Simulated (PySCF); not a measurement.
**Ga2AsH9N2**

Ga2AsH9N2 is a small molecule, neutral, singlet. The structure, one conformer, was relaxed in the gas phase by PBE0-D3(BJ)/def2-SVP. No frequency run checks that it is a minimum.

SMILES: [AsH2][GaH-]1[NH2+][GaH2-][NH2+]1

| atom | x (Å) | y (Å) | z (Å) |
| --- | --- | --- | --- |
| N1 | -1.418 | -0.188 | 0.569 |
| Ga2 | -0.004 | -0.257 | 2.010 |
| N3 | 1.276 | 0.430 | 0.605 |
| Ga4 | -0.151 | 0.550 | -0.818 |
| As5 | 0.276 | -1.192 | -2.473 |
| H6 | -1.813 | -1.099 | 0.337 |
| H7 | -2.205 | 0.424 | 0.785 |
| H8 | -0.275 | 0.883 | 3.057 |
| H9 | 0.333 | -1.752 | 2.349 |
| H10 | 2.041 | -0.209 | 0.391 |
| H11 | 1.704 | 1.326 | 0.835 |
| H12 | -0.500 | 2.057 | -1.102 |
| H13 | 1.439 | -0.401 | -3.066 |
| H14 | -0.711 | -0.585 | -3.466 |

Shieldings: GIAO PBE0/pcSseg-1. Shifts are against computed references at the same level: H TMS (σ 31.27 ppm). Core levels by delta-SCF with SCAN, pcX-2 on the ionised atom and pcseg-1 elsewhere, spin-free X2C; from the vacuum level, for chosen atoms.

Question: Give the NMR and core-level values of the distinct atoms.

Answer: 
| atoms | bonded to | σ (ppm) | δ (ppm) | core level (eV) |
| --- | --- | --- | --- | --- |
| N1 | 2 Ga + 2 H | 234.0 | - | 1s 404.94 |
| Ga2 | 2 N + 2 H | 1477.9 | - | - |
| N3 | 2 Ga + 2 H | 235.0 | - | 1s 404.96 |
| Ga4 | 1 As + 2 N + 1 H | 1420.3 | - | - |
| As5 | 1 Ga + 2 H | 2012.4 | - | - |
| H6 | 1 N | 30.40 | 0.87 | - |
| H7 | 1 N | 30.21 | 1.06 | - |
| H8 | 1 Ga | 26.57 | 4.70 | - |
| H9 | 1 Ga | 26.53 | 4.73 | - |
| H10 | 1 N | 30.49 | 0.78 | - |
| H11 | 1 N | 30.22 | 1.05 | - |
| H12 | 1 Ga | 25.95 | 5.32 | - |
| H13 | 1 As | 30.05 | 1.21 | - |
| H14 | 1 As | 29.89 | 1.37 | - |

Values are those of this one static structure; atoms that internal rotation interchanges would show their mean in an NMR spectrum.

Question: By CAM-B3LYP/def2-SVPD (TDDFT singlets, Tamm-Dancoff triplets, ionisation by delta-SCF), where does absorption start, and what does vertical ionisation take?

Answer: The lowest singlet lies at 5.50 eV (f 0.003), the strongest of the first 6 at 6.55 eV (f 0.385), the lowest triplet at 5.13 eV; vertical ionisation takes 8.75 eV.

Shieldings and excitations lack spin-orbit coupling, which matters at and next to atoms heavier than Zn.

Cost: 3 timed runs behind this (inputs of 14 atoms) took 19 to 89 s of wall time each, on one thread of Arm Neoverse V2. For example: PBE0/pcSseg-1 NMR shielding, 40 s; TDDFT CAM-B3LYP/def2-SVPD, 89 s. The times give a sense of scale, and aren't a controlled comparison. The hosts were shared, so the times are rough.
